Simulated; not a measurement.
CH₄MoO₃⁺, that is Mo(CH)(OH)3 with one electron fewer. Charge 1, multiplicity 2. Geometry r2SCAN-D4/def2-SVP, that of the neutral singlet; atoms count from 1.

Cartesian coordinates in Å:
```
Mo 0.3100 0.1764 -0.0943
C -1.1401 -0.6491 0.3470
H -2.0612 -1.1735 0.6272
O 1.7264 -0.8398 0.6217
H 1.5903 -1.6522 1.1262
O 0.1862 1.8929 0.6740
H -0.5709 2.1822 1.1992
O 0.3295 0.2233 -1.9783
H -0.3702 -0.1602 -2.5226
```

In the def2 sets Mo takes a core potential; there is no spin–orbit coupling.

Q: Estimate the Mulliken populations from the PBE0/def2-TZVP orbitals of the program.

A: 
```csv
atom,charge (e),spin (α − β),d electrons
Mo1,1.52,0.30,3.72
C2,-0.10,0.66,–
H3,0.25,-0.01,–
O4,-0.61,0.03,–
H5,0.39,0.01,–
O6,-0.62,-0.01,–
H7,0.39,0.00,–
O8,-0.61,0.02,–
H9,0.39,0.01,–
```
Mulliken values and Mayer orders depend strongly on the basis.

Q: Where does the spin sit?

A: Summed by element: Mo 0.30, C 0.66, H 0.00, O 0.04, of 1 unpaired in all. Largest on single atoms: C2 0.66, Mo1 0.30, O4 0.03.

Q: And the Mayer bond orders between bonded heavy atoms (over 0.3)?

A: Mo1–C2 2.19 (1.73 Å); Mo1–O4 1.19 (1.88 Å); Mo1–O6 1.16 (1.88 Å); Mo1–O8 1.18 (1.88 Å).
